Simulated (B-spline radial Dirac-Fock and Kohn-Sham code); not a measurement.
## Binding energies of Rf⁸⁷⁺

System: Rf⁸⁷⁺, [Ne] 3s2 3p5 (predicted ground configuration); nuclear rms radius 5.9532 fm (A = 267).

Calculated with a radial B-spline solver, using relaxed Dirac-Fock hole states (ΔSCF) with Breit and QED corrections and a finite nucleus. Correlation and solid-state effects are left out. Energies are counted from the vacuum level. Subshells whose hole state is unreliable or did not converge are left out.

All terms are in eV, carry their sign (relaxation lowers the binding energy) and add up to the binding energy; ⟨r⟩ is the mean radius of the orbital in the initial state.

| subshell | −ε (Koopmans) | relaxation | Breit | QED | binding energy | ⟨r⟩ (bohr) |
| --- | --- | --- | --- | --- | --- | --- |
| 1s | 166678.7 | -45.78 | -740.93 | -400.89 | 165491.1 | 0.011 |
| 2s | 39530.3 | -9.57 | -97.07 | -73.82 | 39349.9 | 0.046 |
| 2p1/2 | 38616.9 | -13.69 | -158.95 | -11.65 | 38432.6 | 0.036 |
| 3s | 15555.5 | -1.15 | -24.11 | -19.31 | 15510.9 | 0.115 |
| 3p | 13880.4 | -1.17 | -24.68 | -4.00 | 13850.5 | 0.124 |

For the deepest level, K (1s), the Breit terms make up -0.448 % of the binding energy, QED -0.242 % and orbital relaxation -0.028 %.

Going to the tabulated ground configuration of the next ion removes an electron from M2,3 (3p), computed at 13850.5 eV. NIST lists 13190 ± 250 eV as the ionisation energy of this species (theoretical), -660.51 eV from the computed value. Where a p, d or f shell is open in either ion the computed value averages over both j values and all terms, while the table refers to the lowest levels; that difference holds spin-orbit splitting (largest in heavy or highly charged ions), term energies where several electrons share open shells, and correlation, and it can reach 10 % or more.
